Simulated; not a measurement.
Reaction (silylene formation by 1,1-elimination): `ClC[SiH2][GeH3]` → `Cl[CH2][GeH3]` + `[SiH2]`

Gas-phase electronic energies from the program, PBE0-D4/def2-TZVP geometries. CCSD(T)/CBS is the MP2 limit (def2-TZVPP, def2-QZVPP) plus CCSD(T) − MP2 in def2-TZVPP, frozen cores. This one scheme is used for every species. DFT in def2-TZVPP. For Ge outer-core shells are correlated without core-valence functions, which leaves a few kJ/mol of doubt a bond. Scalar relativity is left out up to krypton. One conformer a species, not always the lowest.

```
          species  PBE0 energy (Eh)
`ClC[SiH2][GeH3]`       -2868.45931
  `Cl[CH2][GeH3]`       -2577.86786
         `[SiH2]`        -290.48646
```

(1) Work out ΔE.

Largest T1 diagnostic among the species: 0.014.

Results:

(1) ΔE = (-2577.86786) + (-290.48646) − (-2868.45931) = 0.10499 Eh = +2.86 eV. CCSD(T)/CBS gives +2.74 eV.

The D4 term adds +0.16 eV with B3LYP and +0.09 eV with PBE0; it sums over pairs of atoms, weighted by their polarisabilities, and B3LYP, whose exchange is more repulsive, gets the larger term. From PBE to PBE0 (25 % exact exchange), in def2-TZVPP and without D4, ΔE moves by +0.08 eV. In def2-TZVPP, CCSD(T) changes the Hartree–Fock value by +0.20 eV (the triples alone add +0.05 eV) and MP2 changes it by +0.38 eV.

B3LYP here is the variant with VWN-RPA as its local correlation; programs differ in this.

Wall times of runs on species here (3 to 11 atoms): CCSD(T)/def2-QZVPP single point, 2.1 s on 2 threads; CCSD(T)/def2-TZVPP single point (3 runs), 0.35 s to 3.8 min each on 2 to 4 threads. The processor was Arm Neoverse V1 (where recorded). Some hosts were shared, so the times are rough. The program was a development build.
